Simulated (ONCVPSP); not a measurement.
Plane-wave convergence, ONCV potential for Ga (Z = 31)

gallium, optimised norm-conserving Vanderbilt (ONCV), made with ONCVPSP 4.0.1 (PBE, scalar-relativistic). Core [Ar], reference 3d10 4s1.5 4p1.5. Waves: 4s: rc 1.65 bohr, ncon 4, nbas 7, qcut 4.6 1/bohr, 1 projector; 4p: rc 2.65 bohr, ncon 4, nbas 8, qcut 2.6 1/bohr, 2 projectors, debl 2.8 Ha; 3d: rc 1.00 bohr, ncon 4, nbas 9, qcut 16.4 1/bohr, local. Local part: the d channel. Core correction: none.

For each optimised wave give the share of its norm inside rc, the residual kinetic energy above qcut (Ha) and the cutoffs (Ha) for errors of 10, 1, 0.1 and 0.01 mHa per electron.

| wave | norm inside rc | residual KE | 10 mHa | 1 mHa | 0.1 mHa | 0.01 mHa |
| --- | --- | --- | --- | --- | --- | --- |
| 4s | 0.236 | 5.0e-05 | 5.2 | 7.8 | 9.9 | 34.3 |
| 4p | 0.381 | 7.3e-05 | 1.4 | 2.2 | 3.1 | 24.6 |
| p projector 2 | 0.177 | 1.4e-01 | 5.2 | 10.8 | 34.3 | 39.8 |
| 3d | 0.743 | 1.4e-06 | 88.2 | 104.0 | 116.1 | 125.7 |

The occupied waves need 104 Ha and 116 Ha for 1 and 0.1 mHa. Note: ghosts flagged at negative energy: s at -568.3 eV, p at -81.3 eV; no localised positive-energy state flagged. A true bound ghost makes a file unfit for plane-wave use. 1 of 4 tests not solved or not reliable.

Cost: the ONCVPSP run behind this took 2.9 s of wall time on one thread (processor not recorded).
